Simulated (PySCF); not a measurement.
## Substituent chemical shifts

Parent skeleton `[O:1]=[C:2]([OH:3])[GeH3:4]`; one hydrogen on atom 4 is replaced by X. Hydrogens on one atom are averaged.

Level of theory: PBE0/pcSseg-1 with gauge-including orbitals, PBE0-D3(BJ)/def2-SVP structure, in PySCF 2.14.0 with density-fitted response routines (no solvent, non-relativistic Hamiltonian, one averaged value for each set of equivalent atoms, single conformer).

References, each an isolated molecule treated in the same way: ¹⁷O against H2O; ¹³C and ¹H vs TMS; ⁷³Ge vs GeMe4.

Parent (X = H): O1 515.1, C2 180.5, O3 243.4, Ge4 -263.7, H(Ge4) 4.25 ppm. Effects are Δδ = δ(X) − δ(H), positive for deshielding.

(1) Give Δδ (ppm) for X = CH2F, COCH3, N=CH2, N-pyrrolidinyl, CH2Cl, COO-, OiPr.

(2) Which position responds most, and to which substituents?

## Answers

(1) 
```
             X                     SMILES     O1     C2    O3     Ge4  H(Ge4)
          CH2F       O=[C](O)[GeH2][CH2]F  -13.0   +2.5  +0.7   +67.9   +0.22
         COCH3     C[C](=O)[GeH2][C](=O)O  -18.1   +4.0  +1.3   +16.7   +0.33
         N=CH2        C=[N][GeH2][C](=O)O  -10.0   +4.2  -1.2   +89.2   +0.84
N-pyrrolidinyl    O=[C](O)[GeH2][N]1CCCC1  -15.5   +0.2  -0.3  +148.4   +0.60
         CH2Cl      O=[C](O)[GeH2][CH2]Cl  -18.1   +1.9  +3.3   +92.3   +0.29
          COO-  O=[C]([O-])[GeH2][C](=O)O  -30.7  +16.6  +5.8   -45.9   -0.28
          OiPr     CC(C)[O][GeH2][C](=O)O  -17.9   +2.4  -4.6  +163.5   +0.73
```

(2) Ge4: from -45.9 ppm with COO- to +163.5 ppm with OiPr.

Unscaled 17O shifts of doubly bonded oxygen tend to come out too high, by tens of ppm or more. Experimental scales use liquid or dissolved standards, which lie at an offset from isolated H2O (liquid H2O: subtract about 36 ppm).

Time and hardware: 8 timed runs behind this (PBE0/pcSseg-1 NMR shielding; inputs of 8 to 20 atoms) needed 8 to 64 s of wall time each (median 26 s), on one thread of Arm Neoverse N1 or Arm Neoverse V2 (where recorded). Some hosts were shared with other jobs, which can slow a run.
